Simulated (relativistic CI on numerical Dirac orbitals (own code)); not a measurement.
One change at a time: Bk¹⁷⁺

Base calculation: Dirac-Coulomb-Breit CI, separate exchange-only KLI orbitals for each configuration, model QED, unscaled Slater integrals.

Configurations in the expansion (outside the closed core [Xe] 4f14): 5d¹⁰6s², 5d¹⁰6s6p, 5d¹⁰6s5f, 5d¹⁰6s6d, 5d⁹6s²5f, 5d¹⁰6s6f, 5d¹⁰5f6d, 5d¹⁰6p6d, 5d¹⁰6s6g, 5d¹⁰5f², 5d⁹5f³, 5d¹⁰6p², 5d⁹5f6p², 5d¹⁰5f6p, 5d⁹5f²6p. Double excitations out of closed p, d and f shells are left out; levels of such configurations are missing from the list, as are those of other unlisted configurations, and high levels can miss mixing partners.

Variants: (1) valence Slater integrals scaled by 0.9; (2) QED terms removed; (3) non-relativistic limit. Shifts of the energy above 5d¹⁰6s² ¹S0, in cm⁻¹, for the lowest level and the first level of each name with at least 55 % of one term (blank where a level changes its place among those of its configuration and J or its character, or is not in the variant):

| Level | Base | Δ(1) | Δ(2) | Δ(3) |
| --- | --- | --- | --- | --- |
| 5d¹⁰6s² ¹S0 | 0 | 0 | 0 | 0 |
| 5d¹⁰6s5f ³F°2 | 188642 | +1403 | +2666 | -344273 |
| 5d¹⁰6s5f ³F°3 | 192571 | +1156 | +2659 | -348202 |
| 5d¹⁰6s6p ³P°0 | 197757 | +2499 | +2020 | -39737 |
| 5d¹⁰6s5f ³F°4 | 207021 | +1393 | +2592 | -362652 |
| 5d¹⁰6s6p ³P°1 | 213191 | +1630 | +2020 | -55170 |
| 5d¹⁰6s5f ¹F°3 | 217180 | +251 | +2600 | -364232 |
| 5d¹⁰6s6p ³P°2 | 406260 | +2123 | +1988 | -248240 |
| 5d¹⁰5f² ³H4 | 407060 | +48 | +5317 | -685771 |
| 5d¹⁰5f² ³F2 | 415470 | -485 | +5268 | -687105 |
| 5d¹⁰5f² ³H5 | 423714 | +121 | +5250 | -702425 |
| 5d¹⁰5f² ³F3 | 429117 | -283 | +5177 | -700752 |
| 5d¹⁰5f6p ³G3 | 436306 | -488 | +4764 |  |
| 5d¹⁰5f² ³H6 | 437098 | -210 | +5208 | -715809 |
| 5d¹⁰6s6p ¹P°1 | 437395 | +69 | +1986 | -234283 |
| 5d¹⁰5f² ³P0 | 444163 | -2866 | +5191 | -689685 |
| 5d¹⁰5f² ³F4 | 448603 | -551 | +5168 |  |
| 5d¹⁰5f² ³P1 | 456038 | -3072 | +5249 | -701560 |
| 5d¹⁰5f² ¹I6 | 458794 | -2613 | +5221 | -706094 |
| 5d¹⁰5f² ¹S0 | 516517 | -7292 | +4934 | -717785 |
| 5d¹⁰5f6p ³D1 | 652357 | -1925 | +4667 | -591819 |
| 5d¹⁰5f6p ³G5 | 660899 | -956 | +4601 | -609547 |

At this charge transitions that keep the count of f electrons are usually good to a few per cent. Terms inside the open d or f shell come out 10 to 20 % too wide with unscaled integrals. Levels that differ in their count of f electrons can be misplaced by several ten thousand cm⁻¹, since the correlation energy of f electrons is missing or only estimated; rates across such gaps can be off by orders of magnitude.

Ionisation energy from one configuration of each of the two ions, the ground ones as tabulated or assumed: base 339.311 eV; QED terms removed 339.593 eV. The NIST ASD value (theoretical) is 339 ± 3 eV.

LS names give the leading component of a level, which can be under half, so a name can repeat, a term be missing and a line seem to break the LS rules.

Cost: 4 timed runs behind this took 2.5 to 4 s of wall time each, on one thread of Intel Xeon Platinum 8488C (Sapphire Rapids). The hosts were shared, so the times are rough.
